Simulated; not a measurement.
Cost and result up the ladder for Mo(C(OH)H)(CO)5 (C6H2MoO6) (15 atoms). The state is a singlet with charge 0. Geometry: r2SCAN-D4/def2-SVP.

| atom | x (Å) | y (Å) | z (Å) |
| --- | --- | --- | --- |
| Mo1 | 0.059 | -0.390 | 0.196 |
| C2 | -0.417 | 1.312 | -0.925 |
| O3 | 0.059 | 2.531 | -0.735 |
| H4 | -1.125 | 1.300 | -1.785 |
| H5 | -0.298 | 3.172 | -1.374 |
| C6 | 0.504 | -2.097 | 1.282 |
| O7 | 0.756 | -3.042 | 1.889 |
| C8 | -0.200 | 0.690 | 1.924 |
| O9 | -0.335 | 1.314 | 2.881 |
| C10 | 0.330 | -1.418 | -1.558 |
| O11 | 0.475 | -1.988 | -2.547 |
| C12 | 2.025 | 0.200 | 0.232 |
| O13 | 3.120 | 0.550 | 0.254 |
| C14 | -1.920 | -0.920 | 0.150 |
| O15 | -3.033 | -1.215 | 0.115 |

The program on 4 threads of Intel Xeon on a shared host. Times are rough, and most runs start from the orbitals of an earlier one. PBE0-D4/def2-TZVP serves as the yardstick here, not as an exact answer. Differences are given only for rows in sets of like size (and for xTB, whose basis is part of the method), since another set adds its own error. Binding counts from free atoms at the same level (Mo septet, C triplet, O triplet, H doublet; other spins of the atoms weren't run), without zero-point energy or a counterpoise term.

In the def2 sets Mo takes a core potential; there is no spin–orbit coupling. Correlated methods freeze 12 core orbitals; core or outer-core shells of Mo are correlated, in sets that lack core-valence functions. The rows differ in basis, and correlated rows in double-zeta sets carry the largest basis error.

Correlated methods converge slowly with the basis, most of all in double-zeta sets.

```tsv
level	functions	wall time
PBE-D4/def2-SVP	209	7 s
PBE0-D4/def2-SVP	209	12 s
MP2/def2-SVP	209	13 s
PBE-D4/def2-TZVP	424	19 s
r2SCAN-D4/def2-TZVP (with forces)	424	35 s
PBE0-D4/def2-TZVP (with forces)	424	56 s
B97M-V/def2-TZVP	424	57 s
```

Problem. Estimate what each level gives for the binding energy per atom (eV).

Solution. 
| level | binding energy per atom (eV) | difference from PBE0-D4/def2-TZVP (eV) | remarks |
| --- | --- | --- | --- |
| PBE-D4/def2-SVP | 5.82 | – | – |
| PBE0-D4/def2-SVP | 5.46 | – | – |
| MP2/def2-SVP | 5.44 | – | test for broken spin undecided |
| PBE-D4/def2-TZVP | 5.73 | 0.35 | – |
| r2SCAN-D4/def2-TZVP (with forces) | 5.41 | 0.03 | – |
| PBE0-D4/def2-TZVP (with forces) | 5.38 | 0.00 | – |
| B97M-V/def2-TZVP | 5.34 | -0.04 | – |
